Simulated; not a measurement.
Species: the curium ion Cm24+. Configuration: [Xe] 4f14 5d4.

Calculated with a radial shooting solver on a logarithmic mesh with Libxc functionals: Dirac Kohn-Sham, PBE, spin-unpolarised, spherical densities, point nucleus; open shells are shared between the two j in proportion to 2j + 1.

Energy parts (eV):
part                       energy
total                  -847669.13
kinetic                1069037.82
electron-nucleus      -2173028.34
Hartree                 269791.47
exchange-correlation    -13470.08

Orbitals (lengths in bohr, moments of r in powers of bohr; r(max) is where P^2 peaks):
orbital  occ.  eigenvalue (eV)    r(max)       <r^4>
1s1/2       2        -129238.9  0.007484   1.549e-07
2s1/2       2        -25017.05   0.04538  0.00002056
2p1/2       2        -24166.29   0.03200  0.00001163
2p3/2       4        -19421.07   0.04148  0.00002368
3s1/2       2        -6838.324    0.1284   0.0007290
3p1/2       2        -6454.054    0.1186   0.0006141
3p3/2       4        -5346.737    0.1373    0.001029
3d3/2       4        -4753.550    0.1052   0.0006429
3d5/2       6        -4534.594    0.1101   0.0007430
4s1/2       2        -2208.137    0.2847     0.01428
4p1/2       2        -2033.073    0.2803     0.01437
4p3/2       4        -1735.413    0.3158     0.02264
4d3/2       4        -1461.358    0.3025     0.02286
4d5/2       6        -1407.119    0.3124     0.02580
4f5/2       6        -1046.928    0.2621     0.02431
4f7/2       8        -1032.069    0.2664     0.02570
5s1/2       2        -912.3110    0.5752      0.2065
5p1/2       2        -839.3036    0.5866      0.2316
5p3/2       4        -754.6135    0.6501      0.3374
5d3/2     1.6        -643.3543    0.6782      0.4293
5d5/2     2.4        -628.6326    0.6958      0.4703

The highest occupied level is 5d5/2 at -628.63 eV. Summed over all electrons, <r^2> = 10.13 bohr^2, which gives a Langevin (diamagnetic) susceptibility term of -8.03 x 10^-6 cm^3/mol. The density falls to 0.001 e/bohr^3 at r = 1.62 bohr. For comparison, the ionisation energy in NIST's Atomic Spectra Database is 657 eV (theoretical). In exact Kohn-Sham theory the highest level is minus the ionisation energy, but local and semilocal functionals leave it too shallow, through self-interaction and a potential that decays too fast; potentials with the right tail come closer.

Beside tabulated values, note that spin-unpolarised runs miss the spin-polarisation part of the exchange energy of open shells.

Timing: the calculation behind this took 0.14 s of wall time on one thread (processor not recorded).
